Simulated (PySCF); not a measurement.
An unknown gives this computed stick spectrum. The calculation used PySCF 2.14.0, density-fitted response routines, TDDFT PBE0/def2-SVPD, vertical, gas phase, core orbitals frozen in the response. Geometries: GFN2-xTB, one conformer each.

| state | E (eV) | f | main configurations (H = HOMO, L = LUMO) |
| --- | --- | --- | --- |
| S1 | 5.32 | 0.065 | H→L (94%) |
| S2 | 5.53 | 0.0001 | H-1→L (99%) |
| S3 | 5.66 | 0.0005 | H→L+1 (97%) |
| S4 | 6.46 | 0.014 | H-2→L (73%), H→L+2 (20%) |
| S5 | 6.75 | 0.0021 | H→L+3 (89%) |
| S6 | 6.80 | 0.0019 | H-3→L (97%) |

**Question.** Which structure fits?
A. `Clc1cscn1`
B. `c1nn[nH]c1`
C. `CCc1cn[nH]n1`

**Answer.** A. Its S1, at 5.32 eV, is the lowest among the candidates; the nearest of the others has S1 at 5.71 eV. S1 is HOMO→LUMO (94%). Löwdin shares by element: HOMO carbon 56%, chlorine 23% (atoms not listed hold the other 21%); LUMO carbon 43% or more, sulfur 25%, nitrogen 15% (atoms not listed hold the other 17%). At the same level the other candidates give, for their lowest levels:
- `c1c[nH]nn1`: 5.71 eV (f 0.006); 6.87 eV (f 0.089); 7.05 eV (f 0.004); 7.17 eV (f 0.007); 7.27 eV (f 0.034); T1 4.71 eV; HOMO -7.68, LUMO -0.18 eV
- `CCc1cn[nH]n1`: 6.40 eV (f 0.000); 6.63 eV (f 0.111); 7.22 eV (f 0.010); 7.38 eV (f 0.031); 7.59 eV (f 0.010); T1 4.91 eV; HOMO -7.63, LUMO -0.11 eV
Triplets come from the Tamm–Dancoff approximation.

Run times: 3 timed runs behind this (TDDFT PBE0/def2-SVPD; inputs of 8 to 14 atoms) needed 9.3 to 18 s of wall time each, on one thread of AMD EPYC 7B13 (where recorded). Some hosts were shared with other jobs, which can slow a run.
